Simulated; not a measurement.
Gas-phase electronic energies from the program, PBE0-D4/def2-TZVP geometries. CCSD(T)/CBS adds triple-zeta CCSD(T) − MP2 to the extrapolated MP2 energy (def2 sets, frozen cores). For Br outer-core shells are correlated without core-valence functions, which leaves a few kJ/mol of doubt a bond. Scalar relativity is left out up to krypton. Each species was taken in one conformer, which may not be the lowest.

Reaction (redistribution): `C[NH][Al]([F])[Br]` + `CB(F)[SiH3]` → `[F][Al]([F])[Br]` + `CNB(C)[SiH3]`

`C[NH][Al]([F])[Br]`:

Z-matrix (Å, degrees):
```
C
N 1 1.450
H 1 1.096 2 112.0
H 1 1.095 2 112.0 3 -121.5
H 1 1.092 2 109.9 3 119.3
Al 2 1.748 1 128.1 3 -119.2
H 2 1.009 1 112.7 3 60.8
Br 6 2.238 2 121.1 1 -180.0
F 6 1.643 2 119.5 1 0.0
```

`CB(F)[SiH3]`:

```xyz
10

C    -0.543    0.337    1.467
B     0.154    0.676    0.116
F     0.609    1.912   -0.080
Si    0.432   -0.645   -1.420
H    -0.027   -0.499    1.953
H    -0.590    1.180    2.160
H    -1.559   -0.029    1.279
H    -0.277   -0.171   -2.642
H    -0.079   -2.002   -1.083
H     1.881   -0.760   -1.751
```

`[F][Al]([F])[Br]`:

```xyz
4

F    -1.198   -1.159   -0.366
Al   -0.137    0.022    0.009
F    -0.710    1.471    0.494
Br    2.045   -0.334   -0.137
```

`CNB(C)[SiH3]`:

Cartesian coordinates in Å:
```
C 0.904 1.510 1.373
N -0.061 1.006 0.421
B -0.117 -0.241 -0.199
C 0.933 -1.388 0.045
Si -1.664 -0.532 -1.479
H 0.427 1.764 2.325
H 1.666 0.758 1.567
H 1.403 2.407 0.993
H -0.779 1.678 0.200
H 1.411 -1.663 -0.902
H 0.425 -2.296 0.387
H 1.726 -1.163 0.762
H -1.201 -0.867 -2.858
H -2.547 -1.656 -1.046
H -2.527 0.685 -1.589
```

| species | SCS-MP2/def2-TZVPP energy (Eh) |
| --- | --- |
| `C[NH][Al]([F])[Br]` | -3009.65776 |
| `CB(F)[SiH3]` | -455.20427 |
| `[F][Al]([F])[Br]` | -3014.35380 |
| `CNB(C)[SiH3]` | -450.54175 |

Q: Work out ΔE.

A: ΔE = (-3014.35380) + (-450.54175) − (-3009.65776) − (-455.20427) = -0.03352 Eh = -0.91 eV. CCSD(T)/CBS gives -0.95 eV.

Largest T1 diagnostic among the species: 0.013.

The D4 term adds −0.05 eV with B3LYP and −0.03 eV with PBE0; it sums over pairs of atoms, weighted by their polarisabilities, and B3LYP, whose exchange is more repulsive, gets the larger term. In def2-TZVPP, CCSD(T) changes the Hartree–Fock value by −0.20 eV (the triples alone add −0.03 eV) and MP2 changes it by −0.25 eV.

B3LYP here is the variant with VWN-RPA as its local correlation; programs differ in this.

Wall times of runs on species here (4 to 15 atoms): PBE0-D4/def2-TZVPP single point (4 runs), 1.9 to 4.2 s each; PBE0-D4/def2-TZVP relaxation (4 runs), 12 to 30 s each; CCSD(T)/def2-TZVPP single point (4 runs), 12 s to 17 min each; PBE0-D4/def2-TZVP vibrational analysis (4 runs), 28 s to 4.3 min each. They ran on 2 to 4 threads of virtual AMD Turin (where recorded). Some hosts were shared with other jobs. The program was a development build.
